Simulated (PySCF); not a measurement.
Dipole moment and polarisability of `C=Cc1pcpc(C)p1`

C₆H₇P₃.
Cartesian coordinates in Å at the GFN2-xTB level; atoms count from 1:
```
atom  x, y, z in Å
C1    -3.5004   -0.4511    0.2531
C2    -2.2687   -0.8916    0.0105
C3    -1.0477   -0.0985    0.0661
P4    -1.2149    1.6051    0.4375
C5     0.3879    2.2447    0.4434
P6     1.9822    1.6307    0.1813
C7     1.7793   -0.0642   -0.1801
C8     3.0709   -0.7968   -0.4651
P9     0.3692   -1.0760   -0.2735
H10   -3.6937    0.5756    0.5210
H11   -4.3538   -1.1039    0.1910
H12   -2.1236   -1.9358   -0.2513
H13    0.3945    3.3093    0.6737
H14    3.7717   -0.6839    0.3623
H15    3.5507   -0.3948   -1.3582
H16    2.8887   -1.8597   -0.6230
```

Level: CAM-B3LYP/def2-SVPD (PySCF), static field, nuclei fixed, core orbitals frozen in the response. The polarisability tensor in these axes (au):

```
x   219.82  10.01 -10.46
y    10.01 155.03  13.98
z   -10.46  13.98  90.31
```

Question: Give the principal values, the mean and the anisotropy Δα = √{½[(α1 − α2)² + (α2 − α3)² + (α1 − α3)²]}.

Answer: Principal values 86.28, 157.01 and 221.87 au; mean 155.05 au = 22.98 Å³ = 25.56 × 10⁻⁴⁰ C²·m²/J; Δα = 117.46 au (76 % of the mean).

Question: What is the dipole moment, and where does it point?

Answer: (0.22, -0.30, -0.09) D, 0.39 D in size, pointing from the negative to the positive side. Measured along this direction, the outermost atoms are H10 at the negative end and H16 at the positive end.

Question: Refractivity n − 1 of an ideal gas of it at 298.15 K and 1 atm, from the electronic α?

Answer: N = p/kT = 2.4615 × 10¹⁹ cm⁻³, so n − 1 = 2π × N × 22.98 × 10⁻²⁴ cm³ = 3554 × 10⁻⁶ at long wavelengths.

Question: What molar refraction does this α imply?

Answer: Lorentz–Lorenz: R = (4π/3)N_A α = 2.5225 cm³/(mol·Å³) × 22.98 Å³ = 58.0 cm³/mol, in the limit of long wavelengths.

Question: How large is μ²/3kT at 298 K beside α?

Answer: In Gaussian units μ²/3kT = 1.21 Å³ against 22.98 Å³, a ratio of 0.05; the Debye molar polarisation (4π/3)N_A(α + μ²/3kT) is 61.0 cm³/mol, leaving out the vibrational part.

Question: Find the Langevin capture rate constant for H3+ (3.023 u) meeting this molecule (171.976 u), k = 2.342 × 10⁻⁹ cm³/s × √(α in Å³ / reduced mass in u).

Answer: The reduced mass is 2.97 u, so k = 6.51 × 10⁻⁹ cm³/s. The formula leaves out the permanent dipole, which adds to the capture rate.

Isolated species at its GFN2-xTB geometry (one conformer only). GFN2-xTB frequencies show an imaginary mode (24i cm⁻¹), so this geometry is no minimum at that level.

The run behind these numbers computed excited states as well. The run took about 3 min of CPU time (with the writing of density and orbital grids) (one thread, shared machine).
